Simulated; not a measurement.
All-electron atom: Mc35+ in [Kr] 4d10 4f14 5s2 5p(1/2: 2, 3/2: 3) 5d10 5f(5/2: 3, 7/2: 0) (not the ground configuration).

Calculated with a radial shooting solver on a logarithmic mesh with Libxc functionals: Dirac Kohn-Sham, BLYP, spin-unpolarised, spherical densities, finite nucleus; Fermi nuclear charge, rms radius 6.1 fm (estimated from 0.836 A^(1/3) + 0.57 fm).

Energy parts (eV):
| part | energy |
|---|---|
| total | -1371947.14 |
| kinetic | 2029135.18 |
| electron-nucleus | -3775809.16 |
| Hartree | 393738.06 |
| exchange-correlation | -19011.22 |

Orbitals (lengths in bohr, moments of r in powers of bohr; r(max) is where P^2 peaks; r(90%) holds 90 % of the orbital's charge):
| orbital | occ. | eigenvalue (eV) | r(max) | <r^4> | r(90%) | <r> |
|---|---|---|---|---|---|---|
| 1s1/2 | 2 | -206993.9 | 0.004891 | 5.249e-08 | 0.0179 | 0.009320 |
| 2s1/2 | 2 | -43483.32 | 0.03282 | 6.152e-06 | 0.0620 | 0.03817 |
| 2p1/2 | 2 | -42544.26 | 0.02088 | 3.118e-06 | 0.0518 | 0.02927 |
| 2p3/2 | 4 | -29891.26 | 0.03349 | 0.00001038 | 0.0706 | 0.04324 |
| 3s1/2 | 2 | -12509.60 | 0.09503 | 0.0002232 | 0.152 | 0.1016 |
| 3p1/2 | 2 | -12020.25 | 0.08595 | 0.0001772 | 0.144 | 0.09351 |
| 3p3/2 | 4 | -8942.431 | 0.1102 | 0.0004193 | 0.178 | 0.1183 |
| 3d3/2 | 4 | -8147.658 | 0.08310 | 0.0002503 | 0.157 | 0.1007 |
| 3d5/2 | 6 | -7640.622 | 0.08892 | 0.0003092 | 0.165 | 0.1073 |
| 4s1/2 | 2 | -4358.997 | 0.2103 | 0.004121 | 0.312 | 0.2175 |
| 4p1/2 | 2 | -4112.871 | 0.2041 | 0.003907 | 0.309 | 0.2124 |
| 4p3/2 | 4 | -3218.721 | 0.2479 | 0.008077 | 0.370 | 0.2567 |
| 4d3/2 | 4 | -2830.307 | 0.2337 | 0.007494 | 0.365 | 0.2473 |
| 4d5/2 | 6 | -2689.369 | 0.2446 | 0.008857 | 0.380 | 0.2587 |
| 4f5/2 | 6 | -2183.988 | 0.1984 | 0.006878 | 0.359 | 0.2368 |
| 4f7/2 | 8 | -2141.638 | 0.2030 | 0.007424 | 0.366 | 0.2420 |
| 5s1/2 | 2 | -1877.184 | 0.4130 | 0.05264 | 0.587 | 0.4188 |
| 5p1/2 | 2 | -1762.424 | 0.4143 | 0.05530 | 0.595 | 0.4219 |
| 5p3/2 | 3 | -1477.210 | 0.4890 | 0.1023 | 0.693 | 0.4944 |
| 5d3/2 | 4 | -1303.386 | 0.4969 | 0.1171 | 0.719 | 0.5069 |
| 5d5/2 | 6 | -1259.573 | 0.5155 | 0.1337 | 0.743 | 0.5247 |
| 5f5/2 | 3 | -1045.754 | 0.5229 | 0.1630 | 0.786 | 0.5437 |
| 5f7/2 | 0 | -1033.746 | 0.5310 | 0.1718 | 0.796 | 0.5515 |

The highest occupied level is 5f5/2 at -1045.8 eV. The electron density at the nucleus is 4.608e+07 e/bohr^3. The density falls to 0.001 e/bohr^3 at r = 1.34 bohr. Summed over all electrons, <r^2> = 8.070 bohr^2, which gives a Langevin (diamagnetic) susceptibility term of -6.39 x 10^-6 cm^3/mol.

Run time: the run behind this took 0.12 s (wall time) on one thread (processor not recorded).
